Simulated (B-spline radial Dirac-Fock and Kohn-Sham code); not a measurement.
Internal conversion coefficients of Cm at 100 keV

Z = 96 (curium), transition energy 100 keV. These are calculated numbers from a radial atomic solver; the model is a Dirac-Hartree-Slater potential of the neutral atom with a Latter tail (no hole, which puts coefficients of high multipoles low close above an edge), finite nucleus with surface currents. The K shell is not open to conversion at this energy. Subshells that would emit electrons below 1 keV are left out.

```
subshell  electron energy (keV)        E3      E4     E5        M1     M4
      L1                  75.47      10.1     123   1180      4.67   3170
      L2                  76.35       210    2840  30200     0.617    519
      L3                  81.03       111    1420  14700    0.0226  16100
      M1                  93.66      3.69    52.1    591      1.13   1340
      M2                  94.06      65.2    1030  12900     0.167    219
      M3                  95.16      34.2     472   5290   0.00619   6180
      M4                  95.78      1.75     191   7360  0.000472    134
      M5                  95.99      2.59     172   5380  0.000251    512
      N1                  98.32      1.14    16.7    199     0.315    425
      N2                  98.50      18.8     308   4030    0.0467   68.1
      N3                  98.79      9.74     137   1570   0.00171   1850
      N4                  99.08     0.561    62.9   2490  0.000147   45.4
      N5                  99.14     0.834    56.6   1810  7.72e-05    170
      N6                  99.52   0.00175  0.0796   19.4  1.20e-06  0.480
      N7                  99.53  0.000838   0.182   24.0  1.05e-06  0.190
   total                              479    7050  90500      7.10  31500
```

Task: For a pure M1 transition, what fraction of decays emits a photon?

Result: 1/(1 + α) = 0.124 with the total α = 7.10; the total includes the outer subshells that are not listed.
